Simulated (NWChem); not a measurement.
C3H3FO; SMILES C1(F)=CCO1

```xyz
8

F     -0.0264    -1.7664     0.0000
C      0.0999    -0.4582     0.0000
C      1.0737     0.4563     0.0000
C     -0.0597     1.4615     0.0000
O     -1.0212     0.3177     0.0000
H      2.1494     0.4855     0.0000
H     -0.2130     2.0564    -0.9037
H     -0.2130     2.0564     0.9037
```
Atoms are numbered in this order, from 1.

Results from NWChem. Structure relaxed at the B3LYP/6-31G* (spherical d) level. Total energies compare along this basis series because the functional is fixed.

```json
[
 {"level": "PBE/pcseg-1", "basis functions": "85", "energy (Ha)": "-290.7431", "highest occupied level (eV)": "-5.59", "orbital gap (eV)": "5.49", "dipole (D)": "2.00"},
 {"level": "PBE/aug-pcseg-1", "basis functions": "142", "energy (Ha)": "-290.7604", "highest occupied level (eV)": "-5.65", "orbital gap (eV)": "5.21", "dipole (D)": "2.05"},
 {"level": "PBE/pcseg-2", "basis functions": "192", "energy (Ha)": "-290.9187", "highest occupied level (eV)": "-5.64", "orbital gap (eV)": "5.44", "dipole (D)": "2.01"},
 {"level": "PBE/STO-3G", "basis functions": "28", "energy (Ha)": "-286.8946", "highest occupied level (eV)": "-2.27", "orbital gap (eV)": "5.53", "dipole (D)": "0.60"},
 {"level": "PBE/def2-SVP", "basis functions": "85", "energy (Ha)": "-290.5794", "highest occupied level (eV)": "…", "orbital gap (eV)": "5.48", "dipole (D)": "…"}
]
```

### Question
Complete the blanks.

### Answer

- PBE/def2-SVP, highest occupied level (eV): -5.41
- PBE/def2-SVP, dipole (D): 1.79
